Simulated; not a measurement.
C4H7ClSi (`C=C1[SiH2]CC1Cl`) at its PBE0-D4/def2-TZVP geometry, where that method's forces vanish. Charge 0, multiplicity 1.

```xyz
13

C     0.1161    2.0358    0.4111
C    -0.0526    0.8054   -0.0428
Si   -1.3999   -0.4632   -0.3356
C     0.1189   -1.5322    0.0490
C     0.9788   -0.2885   -0.2339
Cl    2.4782   -0.1377    0.7335
H     1.1022    2.4064    0.6799
H    -0.7220    2.7096    0.5504
H    -1.8957   -0.5496   -1.7349
H    -2.5559   -0.5046    0.5971
H     0.3818   -2.4232   -0.5170
H     0.1331   -1.7621    1.1169
H     1.3172   -0.2961   -1.2737
```

Problem. What forces (eV/Å) does ωB97M-V/def2-TZVPP give on these atoms? (Estimate.)

Solution. The calculation gave: 
```
C1   0.036  0.019  0.025
C2  -0.130  0.153  0.036
Si3 -0.205 -0.039 -0.040
C4  -0.091 -0.139  0.033
C5   0.205 -0.024 -0.202
Cl6  0.050  0.012  0.072
H7  -0.072 -0.031 -0.031
H8   0.060 -0.061 -0.011
H9   0.062  0.011  0.158
H10  0.135  0.004 -0.112
H11 -0.016  0.071  0.043
H12  0.018  0.024 -0.063
H13 -0.053  0.001  0.091
```

Wall times of runs on this molecule (13 atoms): PBE0-D4/def2-TZVPP single point, 3.6 s; wB97M-V/def2-TZVPP single point, 7 s; PBE0-D4/def2-TZVP relaxation, 19 s. They ran on one NVIDIA H100 GPU, with 2 threads of AMD EPYC 7R13. The hosts and some GPUs were shared, so the times are rough. The program was a development build.
